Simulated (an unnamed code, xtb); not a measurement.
One start relaxed at several levels (xtb for GFN2-xTB, else the unnamed code in def2-TZVP; correlated levels with the program's default frozen cores; the unnamed code runs restricted): H5NSi2, drawn as N1[SiH2][SiH2]1.

```xyz
8

N     -0.9895     0.2614     0.3651
Si     0.2675     0.8063    -0.7937
Si     0.4355    -0.7489     0.7753
H     -1.6446    -0.3503    -0.1710
H     -0.0502     0.3543    -2.1568
H      0.7468     2.1516    -0.4435
H      1.0149    -0.3301     2.0602
H      0.2197    -2.1445     0.3642
```
Charge 0, spin multiplicity 1.

MP2 started from a stationary point reached with PBE0/def2-TZVP. Bonds are judged by distance (1.2 times the sum of covalent radii, 1.32 for bridging hydrogen, 1.5 where pieces are held stiffly; atoms across a flat four-ring of two O, N, S or halogen bridges, and doubly bridged s-block atoms, are not joined).

```json
[
 {"level": "GFN2-xTB", "first stationary point": "minimum", "lowering from it (kcal/mol)": "0.0", "final structure": "same bonds", "point group": "C2v", "N–Si bonds (Å)": "1.743", "Si–Si bonds (Å)": "2.279", "N–H bonds (Å)": "1.008", "lowest mode (cm⁻¹)": "148", "rough cost (core-s, shared machine)": "-"},
 {"level": "PBE", "first stationary point": "minimum", "lowering from it (kcal/mol)": "0.0", "final structure": "same bonds", "point group": "C2v", "N–Si bonds (Å)": "1.744", "Si–Si bonds (Å)": "2.248", "N–H bonds (Å)": "1.014", "lowest mode (cm⁻¹)": "243", "rough cost (core-s, shared machine)": "90"},
 {"level": "PBE0", "first stationary point": "minimum", "lowering from it (kcal/mol)": "0.0", "final structure": "same bonds", "point group": "C2v", "N–Si bonds (Å)": "1.730", "Si–Si bonds (Å)": "2.231", "N–H bonds (Å)": "1.005", "lowest mode (cm⁻¹)": "284", "rough cost (core-s, shared machine)": "100"},
 {"level": "MP2", "first stationary point": "minimum", "lowering from it (kcal/mol)": "0.0", "final structure": "same bonds", "point group": "C2v", "N–Si bonds (Å)": "?", "Si–Si bonds (Å)": "?", "N–H bonds (Å)": "1.008", "lowest mode (cm⁻¹)": "?", "rough cost (core-s, shared machine)": "200 (from a pre-relaxed start)"}
]
```

**Question.** Estimate the withheld MP2 entries.

**Answer.** 
- MP2, N–Si bonds (Å): 1.738
- MP2, Si–Si bonds (Å): 2.237
- MP2, lowest mode (cm⁻¹): 288

GFN2-xTB: Another start of this set ends 34.4 kcal/mol lower at this level ([SiH2]=N[SiH3]; Cs).
MP2: Another start of this set ends 2.78 kcal/mol lower at this level (bonds 1 H–N, 4 H–Si, 2 N–Si; Cs).
